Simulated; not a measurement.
Reaction (cleavage of the B–Si bond): `[SiH3][SiH2]BCl` + `OC(F)(F)F` → `FC(F)(F)OBCl` + disilane

Calculated with an electronic-structure code (gas phase, PBE0-D4/def2-TZVP geometries, no zero-point term in ΔE). CCSD(T)/CBS is the MP2 limit (def2-TZVPP, def2-QZVPP) plus CCSD(T) − MP2 in def2-TZVPP, frozen cores. DFT in def2-TZVPP. One conformer a species, not always the lowest.

| level | ΔE (kJ/mol) |
| --- | --- |
| r2SCAN | -130.1 |
| MP2/def2-QZVPP | -134.1 |

Problem. What does CCSD(T)/CBS give? (Best estimate.)

Solution. The program gave: -130.0 kJ/mol. The listed levels differ from it by -0.1, -4.1 kJ/mol.

Largest T1 diagnostic among the species: 0.014.

In def2-TZVPP, CCSD(T) changes the Hartree–Fock value by +17.0 kJ/mol (the triples alone add +2.1 kJ/mol) and MP2 changes it by +14.5 kJ/mol. From PBE to PBE0 (25 % exact exchange), in def2-TZVPP and without D4, ΔE moves by −4.3 kJ/mol.

CCSD(T)/CBS has its own doubt, a few kJ/mol and more with outer-core shells, so smaller differences from it don't rank the levels.

Wall times of runs on species here: PBE0-D4/def2-TZVP vibrational analysis (3 runs), 20 s to 3.2 min each. They ran on 2 threads of Arm Neoverse V2 (where recorded). Some shared hosts; development build.
